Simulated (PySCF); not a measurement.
Method: M06-2X/def2-TZVP // B3LYP-D3(BJ)/def2-SVP run with PySCF. Isolated molecules, 0 K electronic values unless said otherwise. One relaxed conformer stands for a flexible species; it need not be the lowest. Delta-SCF ions had no search for a lower state. Excitations are Tamm–Dancoff values on a coarser integration grid. The basis has no diffuse functions, so Rydberg states are missing or too high.

Reference species (SMILES): `C[N](C)[In]([Br])[N](C)C` (C–N–In–Br torsion 174°, Br–In–N–C torsion -11°) (neutral, multiplicity 1).

HOMO–LUMO gap: 6.52 eV
vertical ionisation energy (Delta-SCF): 7.92 eV
S1 oscillator strength: 0.020
S1–T1 gap (TDA): 0.46 eV

After one change: the HOMO–LUMO gap increases by 0.08 eV; the vertical ionisation energy (Delta-SCF) falls by 0.36 eV; the S1 oscillator strength rises by 0.013; the S1–T1 gap (TDA) goes up by 0.04 eV.

### Question
What was changed between the two runs? The new species is one of these.
A) `[Br][In]([Br])[Br]`
B) `C[N](C)[In]([N](C)C)[N](C)C`
C) `C[N](C)[In]([Br])[Br]` (C–N–In–Br torsion 180°)

### Answer
B, `C[N](C)[In]([N](C)C)[N](C)C`
